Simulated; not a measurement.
Polarisabilities and homonuclear dispersion coefficients (atomic units). All-electron calculation, non-relativistic Kohn-Sham, LB94 model potential, spin-unpolarised, spherical densities, point nucleus. Program: a radial shooting solver on a logarithmic mesh with Libxc functionals. Response by self-consistent Sternheimer equations with the Hartree and adiabatic LDA kernel. "Uncoupled" leaves out the induced potential. Quadrupole and octupole values are given only where no p, d or f shell is open. The Sternheimer factor gamma scales a distant field gradient at the nucleus by 1 - gamma.

species  configuration  alpha1 (bohr^3)  alpha1, uncoupled  alpha2 (bohr^5)  alpha3 (bohr^7)      C6     C8  Sternheimer gamma  recommended alpha1
Ar                [Ar]            11.44              17.37            55.15            569.1   66.93   1733              -32.4    11.083 +/- 0.007
K+                [Ar]            5.745              8.933            17.99            118.1   24.81  433.6              -20.7                   -
Ca2+              [Ar]            3.400              5.359            7.647            35.79   11.37  146.8              -15.0                   -
Sc3+              [Ar]            2.212              3.518            3.779            13.43   5.923  59.41              -11.7                   -
Ti4+              [Ar]            1.534              2.453            2.063            5.805   3.368  27.14              -9.53                   -
V5+               [Ar]            1.113              1.786            1.211            2.776   2.042  13.55              -8.01                   -
Cr6+              [Ar]           0.8361              1.345           0.7506            1.434   1.302  7.239              -6.89                   -
Mn7+              [Ar]           0.6455              1.039           0.4861           0.7879  0.8636  4.087              -6.04                   -
Fe8+              [Ar]           0.5096             0.8211           0.3262           0.4548  0.5920  2.413              -5.36                   -

Recommended values: Schwerdtfeger and Nagle, table of static dipole polarisabilities (2023 update), measured or computed.

Run times: 9 timed runs behind this took 0.42 to 0.81 s of wall time each (median 0.47 s), on one thread (processor not recorded).
